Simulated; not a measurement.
Rf VIII, 97 electrons, occupied as [Rn] 5f11. Calculated with a radial shooting solver on a logarithmic mesh with Libxc functionals: Dirac Kohn-Sham, PBE, spin-unpolarised, spherical densities, point nucleus; open shells fill j = l - 1/2 first.

Normalised radial functions P(r) = r R(r) (large component), r in bohr:

r	5d3/2	6s1/2	6p1/2
0.001523	0.0004	0.1371	0.0377
0.002031	0.0007	0.1529	0.0479
0.002731	0.0014	0.1656	0.0617
0.003642	0.0027	0.1709	0.0792
0.004858	0.0051	0.1642	0.1019
0.006479	0.0098	0.1393	0.1301
0.008642	0.0188	0.0901	0.1632
0.01153	0.0360	0.0133	0.1977
0.01537	0.0674	-0.0857	0.2246
0.0205	0.1225	-0.1859	0.2279
0.02735	0.2118	-0.2454	0.1849
0.03648	0.3401	-0.2091	0.0749
0.04904	0.4937	-0.0378	-0.1018
0.06541	0.5973	0.2050	-0.2692
0.08724	0.5341	0.3452	-0.3018
0.1164	0.1906	0.1832	-0.0918
0.1552	-0.3775	-0.2356	0.2701
0.207	-0.8115	-0.4730	0.4292
0.2761	-0.6288	-0.1119	0.0894
0.3682	0.2396	0.5318	-0.4798
0.4911	1.1717	0.5704	-0.5588
0.655	1.4296	-0.2386	0.1138
0.8736	0.9931	-1.0449	0.9017
1.175	0.4161	-1.0980	1.0985
1.567	0.1068	-0.6168	0.7231
2.089	0.0148	-0.1944	0.2789
2.787	0.0009	-0.0314	0.0586
3.717	0.0000	-0.0021	0.0056

5d3/2: eigenvalue -282.44 eV, 2 radial nodes at r = 0.129, 0.344 bohr, <r> = 0.667 bohr, 90 % of the charge inside 0.964 bohr. 6s1/2: eigenvalue -171.79 eV, 5 radial nodes at r = 0.0120, 0.0514, 0.133, 0.290, 0.611 bohr, <r> = 1.09 bohr, 90 % of the charge inside 1.54 bohr. 6p1/2: eigenvalue -142.01 eV, 4 radial nodes at r = 0.0417, 0.126, 0.289, 0.631 bohr, <r> = 1.18 bohr, 90 % of the charge inside 1.67 bohr.

Cost: the calculation behind this took 0.28 s (wall time) on one thread (processor not recorded).
